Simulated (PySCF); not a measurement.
**Distorted geometries of ThO(NH)**

ThO(NH) (singlet). PySCF 2.14.0, RKS PBE, Th Stuttgart RSC 1997 with ECP60, O def2-SVP, N def2-SVP, H def2-SVP; non-relativistic Hamiltonian with scalar-relativistic core potentials where named; density fitting; no spin-orbit coupling. Relaxed geometry:

```xyz
4

Th    0.7155    0.0401    0.0032
O    -0.5973   -0.0335    1.3786
N    -0.0169   -0.0009   -1.8545
H    -0.6122   -0.0343   -2.6926
```

Problem. Order these distorted geometries by energy above the relaxed one, lowest first.
A.
```xyz
4

Th    0.7353    0.0005    0.0842
O    -0.6068    0.0528    1.3711
N    -0.0539   -0.0106   -1.9100
H    -0.5855   -0.0713   -2.7105
```
B.
```xyz
4

Th    0.7412    0.0281    0.0053
O    -0.5893    0.0180    1.3859
N    -0.0476   -0.0517   -1.8366
H    -0.6152   -0.0231   -2.7199
```
C.
```xyz
4

Th    0.6707   -0.0281    0.1470
O    -0.6238   -0.0064    1.2915
N     0.0563    0.1169   -1.9185
H    -0.6141   -0.1111   -2.6852
```

Solution. B (0.02 eV), A (0.41 eV), C (0.97 eV).

Problem. Which forces (eV/Å) act in the one that lies 0.41 eV up?

Solution. 
```
Th  -0.68  0.00 -3.95
O   -0.72  0.03  0.94
N    3.32  0.12  5.73
H   -1.92 -0.14 -2.72
```
Forces carry noise of the integration grid, about 0.01 to 0.03 eV/Å.

No frequency check is given that shows the relaxed geometry to be a minimum, and it was reached by following one of several unstable modes of a saddle point.

Timing: 4 timed runs behind this (inputs of 4 atoms) took 10 s to 2.4 min of wall time each, on 2 threads of Arm Neoverse N1. The hosts were shared with other jobs, which can slow a run.
